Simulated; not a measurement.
`O/[C]([AlH2])=C\Cl` and `O[SiH2]/C(O)=C\Cl` differ in one atom or group (the configuration at the double bond changes too).

PBE0-D4/def2-TZVP geometries, multiplicity 1. Each molecule was computed in one conformer, which needn't be the lowest.

| property | `O/[C]([AlH2])=C\Cl` |
| --- | --- |
| LUMO energy (PBE/def2-TZVPP) / eV | -2.57 |
| LUMO energy (ωB97M-V/def2-TZVPP) / eV | -0.16 |
| HOMO–LUMO gap (PBE/def2-TZVPP) / eV | 3.21 |
| LUMO energy (PBE0/def2-TZVPP) / eV | -1.82 |
| HOMO energy (PBE0/def2-TZVPP) / eV | -6.92 |
| HOMO–LUMO gap (PBE0/def2-TZVPP) / eV | 5.10 |

Task: What does the change do to each property? (Estimate.)

Result: The calculation gave: 
| property | `O[SiH2]/C(O)=C\Cl` | shift |
| --- | --- | --- |
| LUMO energy (PBE/def2-TZVPP) / eV | -1.12 | 1.45 |
| LUMO energy (ωB97M-V/def2-TZVPP) / eV | 1.41 | 1.57 |
| HOMO–LUMO gap (PBE/def2-TZVPP) / eV | 4.23 | 1.02 |
| LUMO energy (PBE0/def2-TZVPP) / eV | -0.21 | 1.61 |
| HOMO energy (PBE0/def2-TZVPP) / eV | -6.55 | 0.37 |
| HOMO–LUMO gap (PBE0/def2-TZVPP) / eV | 6.33 | 1.23 |

With PBE0 the HOMO rises by 0.37 eV and the LUMO rises by 1.61 eV, so the gap widens by about 1.24 eV. PBE moves the HOMO by 0.43 eV and ωB97M-V by 0.35 eV.

Positive LUMOs are unbound, so they and the gaps depend on the basis.

Wall-clock times of runs on species here (9 to 11 atoms): PBE0-D4/def2-TZVPP single point (2 runs), 2.5 to 4.1 s each; wB97M-V/def2-TZVPP single point (2 runs), 9 to 16 s each; PBE0-D4/def2-TZVP relaxation (2 runs), 22 to 36 s each. They ran on 4 threads of Arm Neoverse V1 or Arm Neoverse V2. The hosts were shared, so the times are rough. The program was a development build.
